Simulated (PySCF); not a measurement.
# Working out the ionisation energy of Hg

Hg [Xe] 4f14 5d10 6s2 (1S) → Hg⁺ [Xe] 4f14 5d10 6s1 (2S). Computed with PySCF 2.14 in x2c-TZVPPall with one added diffuse shell each of s, p, d, f type (12s8p8d4f1g, 113 functions), with scalar relativity by spin-free X2C-1e. Frozen: [Xe] 4f14. Energies in hartree (1 hartree = 27.21139 eV):

```tsv
part	Hg (lower)	Hg⁺ (upper)
UHF	-19619.907116	-19619.594126
CCSD correlation	-0.392609	-0.334429
(T)	-0.015768	-0.011023
```

Problem. What does Hartree-Fock give?

Solution. (-19619.594126) − (-19619.907116) = 0.312990 hartree = 8.517 eV.

Problem. What do CCSD and CCSD(T) give?

Solution. The CCSD correlation energies differ by 0.058180 hartree = 1.583 eV and the triples by 0.004745 hartree = 0.129 eV, so CCSD gives 10.100 eV and CCSD(T) 10.229 eV.

Measured between the centres of the two terms (NIST): 10.438 eV, so CCSD(T) (valence) is off by -0.209 eV.

What remains against the reference includes basis incompleteness, the frozen core and higher excitations.
